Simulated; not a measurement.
Geometry (Å), basis def2-TZVPD:
```xyz
5

O      1.13736    -0.02254    -0.15269
Si    -0.41276     0.00818     0.05541
H     -1.11645     1.35399    -0.12016
H     -0.94389    -0.41235     1.42591
H     -1.25996    -0.87584    -0.85999
```

Output of a run of the program:

```
WARN dft: RAYON_NUM_THREADS=1 ignored (pool sized by the plan → 1); use --threads N
Functional definition: PBE-QIDH
integrals: 0.06 GiB planned
737 factors; integrals over basis functions are off by at most 1.3e-3 eV
mean field: 0.32 GiB planned
mean field evaluation 1: about -9963.2639 eV, gradient 1.6e1 eV
mean field evaluation 2: about -9963.2684 eV, gradient 1.6e1 eV
mean field evaluation 4: about -9963.8973 eV, gradient 3.0e0 eV
mean field evaluation 8: about -9963.9169 eV, gradient 3.6e-2 eV
mean field evaluation 16: about -9963.9169 eV, gradient 4.1e-6 eV
mean field -9963.91688144 eV, -366.1671916073 hartree, gradient 4.1e-6 eV, S^2 0.000000; 0 other end points of the search recorded, 0 dependent functions left out
6 core orbitals not correlated
reference -9963.91689530 eV, -366.1671921168 hartree; 7, 7 occupied and 97, 97 virtual orbitals, 737 factors
second order -11.92600603 eV of doubles, -0.00000000 eV of singles
Total energy: -9967.89223064 eV, -366.3132829961 hartree
```

Question: Write an input that produces this run.

Answer: One answer among several that fit: 
Input:
```yaml
crystal:
  periodic: [false, false, false]
  atoms:
    - {symbol: O, position_ang: [1.13736079, -0.02253897, -0.15269099]}
    - {symbol: Si, position_ang: [-0.41275669, 0.00817956, 0.05541270]}
    - {symbol: H, position_ang: [-1.11644648, 1.35398731, -0.12016426]}
    - {symbol: H, position_ang: [-0.94388921, -0.41235085, 1.42590805]}
    - {symbol: H, position_ang: [-1.25995700, -0.87583855, -0.85999361]}
basis:
  gaussian:
    orbitals: def2-TZVPD
hamiltonian:
  xc: {name: PBE-QIDH}
total_charge: -1
magnetization: {spin_polarized: false}
correlation: {electrons: outside_noble_gas}
```
